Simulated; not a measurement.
Fractional charge and spin in the 6p shell of radon: the spin-up occupation runs from 1 to 2 and the spin-down occupation from 1 to 2; the fullest corner is Rn2+, [Hg] 6p(up 2, down 2). All-electron calculation, scalar-relativistic Kohn-Sham, r2SCAN, spin-polarised, spherical densities, finite nucleus; meta-GGA in the generalised Kohn-Sham scheme; Fermi nuclear charge, rms radius of each element as measured or else 0.836 A^(1/3) + 0.57 fm. Program: a radial shooting solver on a logarithmic mesh with Libxc functionals. Energy (eV) above the fullest corner. The planes named below are the two flat planes that join the four corners, with an edge along up + down = one added electron.

down \ up       1     1.5       2
1          69.648  48.467  29.640
1.5        48.467  29.946  13.712
2          29.640  13.712   0.000

Corners above the fullest one (they belong to Rn3+ and the next ion): (up 2, down 1) 29.640 eV, (up 1, down 2) 29.640 eV, (up 1, down 1) 69.648 eV. With half an added electron in each spin the energy lies 0.306 eV from the planes, and with half an added electron in spin up alone -1.177 eV. The planes are only a guide here: the flat-plane condition holds for ground states with one frontier orbital, while this shell is degenerate and averaged over m.

Timing: 6 timed runs behind this took 0.37 to 0.41 s of wall time each (median 0.4 s), on one thread of Intel Xeon Platinum 8259CL. The hosts were shared with other jobs.
